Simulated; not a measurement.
Trial structure: Pb2Br2, start arrangement: cis-bent.

```xyz
4

Pb    -1.1571     0.0000    -1.4600
Pb    -1.1571     0.0000     1.4600
Br     1.1571     0.0000    -2.7900
Br     1.1571     0.0000     2.7900
```
Charge 0, spin multiplicity 1.

Method: PBE0-D3(BJ)/def2-TZVP with def2 ECPs, restricted as run.

After 10 energy evaluations the energy has fallen by 11.2 kcal/mol and the network of the start is kept, and the end is a cis-bent chain Br–Pb–Pb–Br. The end point (C2v): not proven a minimum (small imaginary modes left: 21i cm⁻¹).

Final geometry:
```xyz
4

Pb    -1.2910     0.0000    -1.6217
Pb    -1.2910     0.0000     1.6217
Br     1.2910     0.0000    -1.9350
Br     1.2910     0.0000     1.9350
```

Another start of this set ends 26.7 kcal/mol lower at this level (three-dimensional, 5 bonds (2 Br with 2 neighbours, 2 Pb with 3 neighbours); C2v). Spin–orbit coupling is left out, which matters for heavy atoms. Bonds are judged by distance (1.2 times the sum of covalent radii, 1.32 for bridging hydrogen, 1.5 where pieces are held stiffly; atoms across a flat four-ring of two O, N, S or halogen bridges, and doubly bridged s-block atoms, are not joined).
